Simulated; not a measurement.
Geometry optimisation, RKS PBE/def2-SVP.

Input:

```yaml
crystal:
  periodic: [false, false, false]
  atoms:
    - { symbol: C, position_ang: [-0.43444, -0.55798, 1.11572] }
    - { symbol: O, position_ang: [-0.06764, 0.62886, 0.42169] }
    - { symbol: Ga, position_ang: [0.49989, 0.76138, -1.2463] }
    - { symbol: F, position_ang: [0.5649, -0.80598, -2.0667] }
    - { symbol: Cl, position_ang: [1.03337, 2.54563, -2.14109] }
    - { symbol: H, position_ang: [0.21542, -0.65908, 1.98804] }
    - { symbol: H, position_ang: [-0.33731, -1.45361, 0.49216] }
    - { symbol: H, position_ang: [-0.45939, 1.18512, 1.14086] }
basis:
  gaussian: { orbitals: def2-SVP }
hamiltonian:
  xc: pbe
relax:
  f_tol: 0.02
  max_steps: 50
```

Run as:

```bash
$ dft run input.yaml --threads 2 --pin off --max-ram 3072MiB --backend cpu --events-out ev --progress --plain --runs-dir out
```

Q: Where does it end, and by what steps?

A: It did not converge within its limit. After 49 steps the energy has fallen by 3.875 eV; H8 moved furthest, 2.36 Å. Parted: O2–H8 (0.99 → 2.94 Å). Joined: Ga3–H8 (2.61 → 1.56 Å).

| step | energy less start (eV) | largest force component (eV/Å) | accepted |
| --- | --- | --- | --- |
| 0 | 0.0000 | 2.255 | yes |
| 2 | -0.9541 | 1.745 | yes |
| 4 | -1.2238 | 1.704 | yes |
| 6 | -1.4045 | 0.822 | yes |
| 8 | -1.4579 | 0.640 | yes |
| 10 | -1.4791 | 0.252 | yes |
| 12 | -1.4941 | 0.420 | yes |
| 14 | -1.5080 | 0.690 | yes |
| 16 | -1.5515 | 0.448 | yes |
| 18 | -1.6634 | 1.340 | yes |
| 20 | -1.8937 | 3.073 | yes |
| 22 | -2.4208 | 1.197 | yes |
| 24 | -2.8344 | 1.544 | yes |
| 26 | -3.1153 | 0.521 | yes |
| 28 | -3.1476 | 0.347 | yes |
| 30 | -3.1587 | 0.157 | yes |
| 32 | -3.1782 | 0.465 | yes |
| 34 | -3.2178 | 0.975 | yes |
| 36 | -3.2589 | 0.444 | yes |
| 38 | -3.3407 | 0.483 | yes |
| 40 | -3.5347 | 0.902 | yes |
| 42 | -3.7381 | 0.783 | yes |
| 44 | -3.8532 | 0.310 | yes |
| 46 | -3.8710 | 0.113 | yes |
| 48 | -3.8742 | 0.183 | yes |
| 49 | -3.8753 | 0.037 | yes |

```xyz
8
Properties=species:S:1:pos:R:3
C -0.691 -0.838 0.771
O -0.733 0.372 0.562
Ga 0.871 1.248 -0.606
F 1.721 -0.337 -0.618
Cl -0.202 1.587 -2.465
H 0.165 -1.446 0.387
H -1.516 -1.324 1.349
H 1.400 2.382 0.323
```

The run took 59 s on 2 threads of Intel(R) Xeon(R) 6975P-C (Granite Rapids) (shared host), peak memory 0.2 GiB.
